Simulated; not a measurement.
Program: an electronic-structure code. Geometries: PBE0-D4/def2-TZVP. ΔE: electronic, gas phase. CCSD(T)/CBS is the MP2 limit (def2-TZVPP, def2-QZVPP) plus CCSD(T) − MP2 in def2-TZVPP, frozen cores. Functionals use def2-TZVPP. Each species was taken in one conformer, which may not be the lowest.

`FCC[SiH2]Cl` + ethanol → `OC[SiH2]Cl` + `CCCF`  (formal exchange of groups at the Si–C bond)

```tsv
species	PBE0-D4 energy (Eh)
`FCC[SiH2]Cl`	-929.04817
`CCO`	-154.92710
`OC[SiH2]Cl`	-865.74368
`CCCF`	-218.22436
```

(1) Work out ΔE.

Largest T1 diagnostic among the species: 0.010.

## Answers

(1) ΔE = (-865.74368) + (-218.22436) − (-929.04817) − (-154.92710) = 0.00723 Eh = +4.5 kcal/mol. CCSD(T)/CBS gives +4.8 kcal/mol.

Wall times of runs on species here: CCSD(T)/def2-TZVPP single point (4 runs), 30 s to 4.9 min each. They ran on 2 to 4 threads of various Arm Neoverse and Intel Xeon processors (where recorded). Some shared hosts; development build.
